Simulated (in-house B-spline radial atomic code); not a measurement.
Orbital energies and mean radii along the 5-electron series, configuration 1s2 2s2 2p1/2(1). The effective charge is n√(-2ε), a non-relativistic measure. Computed with a B-spline radial code for spherical atoms: Dirac-Hartree-Fock, jj configuration that fills j = l - 1/2 first, finite nuclei.

| ion | Z | energy of 1s1/2 (Eh) | mean radius of 1s1/2 (bohr) | energy of 2s1/2 (Eh) | mean radius of 2s1/2 (bohr) | effective charge of 1s1/2 |
| --- | --- | --- | --- | --- | --- | --- |
| Md96+ | 101 | -5898.56 | 0.011768 | -1491.81 | 0.047239 | 108.61 |
| No97+ | 102 | -6044.43 | 0.011578 | -1530.95 | 0.046463 | 109.95 |
| Lr98+ | 103 | -6193.13 | 0.01139 | -1570.97 | 0.045698 | 111.29 |
| Rf99+ | 104 | -6345.14 | 0.011204 | -1611.98 | 0.044942 | 112.65 |
| Db100+ | 105 | -6500.36 | 0.01102 | -1653.96 | 0.044196 | 114.02 |

How does the screening of 1s1/2 change?

Z less the effective charge goes from -7.61 at Z = 101 to -9.02 at Z = 105.

Cost: 5 timed runs behind this needed 0.09 to 0.14 s of wall time each (median 0.13 s), on one thread (processor not recorded).
